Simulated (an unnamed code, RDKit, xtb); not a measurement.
Species: sum formula SiH2F2, net charge 0, singlet state. SMILES: F[SiH2]F

Atoms: Si1, F2, F3, H4, H5. Bonds: Si1-F2, Si1-F3, Si1-H4, Si1-H5.

Optimised bond lengths (Å) and angles (degrees) at several levels: GFN-FF with xtb; MMFF94 with RDKit; GFN1-xTB with xtb; HF/def2-TZVP with the unnamed code; PBE/def2-TZVP with the unnamed code.

```csv
coordinate,GFN-FF,MMFF94,GFN1-xTB,HF/def2-TZVP,PBE/def2-TZVP
Si1-F2,1.598,___,1.581,1.564,1.605
Si1-H4,1.470,___,1.435,1.461,1.485
F2-Si1-F3,114.0,___,108.0,107.5,108.2
F2-Si1-H4,108.4,___,107.3,108.8,108.4
H4-Si1-H5,108.9,___,119.2,113.8,114.9
```

Fill in the missing entries.


- Si1-F2, MMFF94: 1.603
- Si1-H4, MMFF94: 1.485
- F2-Si1-F3, MMFF94: 109.1
- F2-Si1-H4, MMFF94: 109.4
- H4-Si1-H5, MMFF94: 110.1
